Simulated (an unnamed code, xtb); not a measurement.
## Isomers of C4H5FOSe in order of energy

11 gas-phase structures of C4H5FOSe, from a drawn sample of its isomers (lower ones may exist). Each was relaxed with GFN2-xTB; where two conformers were screened, the lower at r2SCAN-D4/def2-SVP is listed:

A. `CO[C@@H]1C=C(F)[Se]1`, a singlet
B. `O=C(/C=C/F)C[SeH]`, a singlet
C. `O=C[C@@H]1C[C@H](F)[Se]1`, a singlet
D. `O=C[C@]1(F)CC[Se]1`, a singlet
E. `F[C@@H]1C[Se]C=CO1`, a singlet
F. `C=C(F)[Se][C@@H]1CO1`, a singlet
G. `FC1=COCC[Se]1`, a singlet
H. `FCC1=COC[Se]1`, a singlet
I. `FC1=COC[Se]C1`, a singlet
J. `FC1=C[Se]CCO1`, a singlet
K. `COC1=C[Se][C@@H]1F`, a singlet

Q: Make a reasoned guess at their ranking by r2SCAN-D4/def2-SVP single-point energy.

A: Calculated order at r2SCAN-D4/def2-SVP: E (0.0), J (1.7), B (3.8), C (6.2), D (6.7), I (9.1), G (11.3), H (13.6), K (28.4), A (33.6), F (40.4) kcal/mol. Less than 1 kcal/mol parts C and D, so the order within that pair means little.

Energies above the lowest of each column, in kcal/mol; the last columns are at B3LYP-D3(BJ)/def2-SVP geometries and were run for some of them only (a dash: not run or not comparable):

```csv
structure,GFN2-xTB,HF/STO-3G,r2SCAN-D4/def2-SVP,B3LYP-D3(BJ)/def2-SVP,CCSD(T)/def2-SVP + ΔMP2/def2-TZVPP
E,1.5,4.7,0.0,0.0,0.0
J,0.0,0.0,1.7,1.8,3.6
B,17.7,38.9,3.8,1.5,4.7
C,13.2,16.4,6.2,5.4,3.7
D,15.4,17.8,6.7,6.3,5.0
I,2.0,9.8,9.1,8.5,–
G,4.2,6.9,11.3,–,–
H,5.3,11.6,13.6,–,–
K,19.9,32.5,28.4,–,–
A,26.0,32.7,33.6,–,–
F,29.9,50.2,40.4,–,–
```

CCSD(T)/def2-SVP + ΔMP2/def2-TZVPP puts E lowest of those it was run on; GFN2-xTB picks J, HF/STO-3G picks J. CCSD(T)/def2-SVP + ΔMP2/def2-TZVPP orders those it was run on as E (0.0), J (3.6), C (3.7), B (4.7), D (5.0) kcal/mol. Less than 1 kcal/mol parts J and C; B and D, so the order within those pairs means little. Flexible structures stand in one conformer each, not always the lowest. Frequencies (GFN2-xTB) were run for B, C, D, E, J alone. The ΔMP2 step shifts differences by up to 5.2 kcal/mol, which makes them less sure. ΔMP2 is the change of the MP2 energy from the smaller to the larger basis.

Over these structures GFN2-xTB departs from r2SCAN-D4/def2-SVP by 7.0 kcal/mol on average once a common shift is removed. The r2SCAN-D4/def2-SVP energy: about 2.2 s on a shared host (unnamed code).

Hardware used for the timed runs behind this: 4 threads of Arm Neoverse V1. The machines were shared with other jobs. The unnamed code was a development build.
